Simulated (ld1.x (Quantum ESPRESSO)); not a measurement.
Building the ultrasoft potential for Pu (BP86, non-relativistic).

- Element: plutonium (Pu)
- Generator: ld1.x (Quantum ESPRESSO) 7.5
- Type: ultrasoft
- Functional: BP86
- Relativity: non-relativistic
- Frozen core: [Xe] 4f14 5d10
- Valence charge: 16
- Reference configuration: 5f6 6s2 6p6 6d0 7s2 7p0
- Partial waves: 6s (bound): rcut 2.30, rcutus 2.85 bohr; 7s (bound): rcut 2.30, rcutus 2.85 bohr; 6p (bound): rcut 2.45, rcutus 2.60 bohr; 7p (bound, empty): rcut 2.45, rcutus 2.60 bohr; 6d (bound, empty): rcut 2.45, rcutus 2.85 bohr; 6d channel at 2.6 Ry: rcut 2.45, rcutus 2.85 bohr; 5f (bound): rcut 1.35, rcutus 1.80 bohr; 5f channel at 1.55 Ry: rcut 1.35, rcutus 1.80 bohr
- Local potential: all-electron potential smoothed inside 2.45 bohr (lloc = -2)
- Core correction: Bessel-smoothed model core inside 1.20 bohr
- Augmentation charge: PSQ, inside the norm-conserving radii

Question: Does this generation succeed?

Answer: No. ld1.x (Quantum ESPRESSO) 7.5 stopped with "chargeps: negative rho": the spherical valence density built from the smooth waves and the augmentation charge turned negative at some radius.

Timing: the run behind this lasted 0.18 s of wall time on one thread (processor not recorded).
